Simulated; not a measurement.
Values are calculated unless marked as measured or tabulated.
Ra2+, configuration [Rn]. Code: a radial shooting solver on a logarithmic mesh with Libxc functionals. Model: Dirac Kohn-Sham, PBE, spin-unpolarised, spherical densities, point nucleus.

Normalised radial functions P(r) = r R(r) (large component), r in bohr:

```
   r/bohr * 6s1/2, o 6p1/2 (the largest magnitude, 0.931, reaches the edge; | marks zero, & curves that meet)
0.0006661                             o*
0.0007693                             o*
0.0008955                             o*
 0.001034                             o *
 0.001204                             o *
 0.001402                             o *
 0.001619                             o *
 0.001885                             o *
 0.002194                             o *
 0.002534                             |o *
  0.00295                             |o *
 0.003406                             |o *
 0.003966                             |o *
 0.004617                             |o *
 0.005332                             |o *
 0.006207                             |o *
 0.007226                             | o*
 0.008345                             | o*
 0.009715                             | o*
  0.01122                             | *o
  0.01306                             |* o
  0.01521                             |* o
  0.01756                             *   o
  0.02044                            *|   o
  0.02361                          *  |   o
  0.02749                         *   |   o
    0.032                        *    |   o
  0.03695                        *    |   o
  0.04302                        *    |  o
  0.05008                         *   |o
  0.05784                           * o
  0.06733                           o *
  0.07776                         o   | *
  0.09053                        o    |    *
   0.1054                       o     |      *
   0.1217                        o    |      *
   0.1417                          o  |    *
    0.165                             o *
   0.1905                          *  |  o
   0.2218                      *      |      o
   0.2561                   *         |        o
   0.2982                    *        |       o
   0.3471                        *    |   o
   0.4009                            o| *
   0.4667                      o      |        *
    0.539                 o           |             *
   0.6275                o            |             *
   0.7305                   o         |         *
   0.8436                         o   |*
   0.9821                   *         |    o
    1.143          *                  |             o
     1.32    *                        |                   o
    1.537  *                          |                       o
    1.775    *                        |                        o
    2.067         *                   |                     o
    2.406               *             |                 o
    2.779                    *        |            o
    3.235                        *    |       o
    3.766                           * |   o
    4.349                            *| o
    5.063                             *o
    5.847                             &
    6.807                             &
```

6s1/2: eigenvalue -46.986 eV, 5 radial nodes at r = 0.0166, 0.0679, 0.174, 0.387, 0.859 bohr, <r> = 1.67 bohr, 90 % of the charge inside 2.38 bohr. 6p1/2: eigenvalue -32.865 eV, 4 radial nodes at r = 0.0564, 0.166, 0.390, 0.909 bohr, <r> = 1.90 bohr, 90 % of the charge inside 2.74 bohr.

Timing: the run behind this took 0.15 s (wall time) on one thread (processor not recorded).
